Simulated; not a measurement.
## Cost against result

Saddle point of CH4BFO, singlet (CH₄BFO ([CH3][B]([OH])[F]) → BOF + CH₄; bonds formed: C2–H4; bonds broken: B1–C2, O3–H4), PBE0-D4/def2-TZVP structure:

B1  (-0.937, -0.098, -0.471)
C2  (0.622, 0.141, 0.435)
O3  (-0.767, -0.792, -1.525)
H4  (0.337, -0.494, -0.678)
F5  (-1.902, 0.518, 0.189)
H6  (1.629, -0.223, 0.192)
H7  (0.668, 1.228, 0.459)
H8  (0.351, -0.281, 1.401)
(Å)

Barriers are electronic and count from the start structure reached by relaxing down the imaginary mode.

Program: an electronic-structure code. Basis: as named in each row. Cores are frozen in the correlated methods. B3LYP uses VWN-RPA correlation. Extrapolation: Hartree–Fock as exp(−7.88 √X), correlation as X^−2.97.

Times are rough, for one single point on 2 threads of a shared host (Arm Neoverse V2).

The estimate by CCSD(T) at an estimated basis limit (MP2 extrapolated from triple and quadruple zeta, plus CCSD(T) − MP2 in triple zeta) is 284.4 kJ/mol.

```
      method       basis  time (s)  barrier (kJ/mol)  method less estimate
          HF      STO-3G   under 1             560.1                 275.7
      PBE-D4      STO-3G   under 1             344.1                  59.8
       SPW92    def2-SVP   under 1             231.9                 -52.5
    B3LYP-D4       6-31G   under 1             301.6                  17.2
      PBE-D4    def2-SVP   under 1             241.0                 -43.3
     PBE0-D4    def2-SVP   under 1             269.0                 -15.4
       SPW92  def2-TZVPP   under 1             235.9                 -48.4
      PBE-D4  def2-TZVPP         2             244.5                 -39.8
     BLYP-D4  def2-TZVPP         2             256.1                 -28.2
     PBE0-D4  def2-TZVPP         2             270.9                 -13.4
     CCSD(T)    def2-SVP         2             286.1                   1.8
    B3LYP-D4  def2-TZVPP         2             276.7                  -7.7
    BHLYP-D4  def2-TZVPP         2             306.9                  22.5
CAM-B3LYP-D4  def2-TZVPP         3             285.0                   0.7
     wB97M-V    def2-SVP         3             278.1                  -6.2
   r2SCAN-D4  def2-TZVPP         4             262.4                 -22.0
  r2SCAN0-D4  def2-TZVPP         4             280.8                  -3.6
      B2PLYP  def2-TZVPP         4             278.0                  -6.4
    PBE-QIDH  def2-TZVPP         4             283.6                  -0.8
  RPA on PBE  def2-TZVPP         4             281.1                  -3.2
     wB97X-V  def2-TZVPP         6             284.0                  -0.3
     wB97M-V  def2-TZVPP         8             280.0                  -4.4
      B97M-V  def2-TZVPP         8             277.5                  -6.9
         MP2  def2-QZVPP        16             273.1                 -11.2
     CCSD(T)  def2-TZVPP        53             285.3                   0.9
```

All methods are single points on the PBE0-D4 structures.

The T1 diagnostic stays at or below 0.016.

Labels in which every atom is bracketed show which atoms are joined, not bond orders.
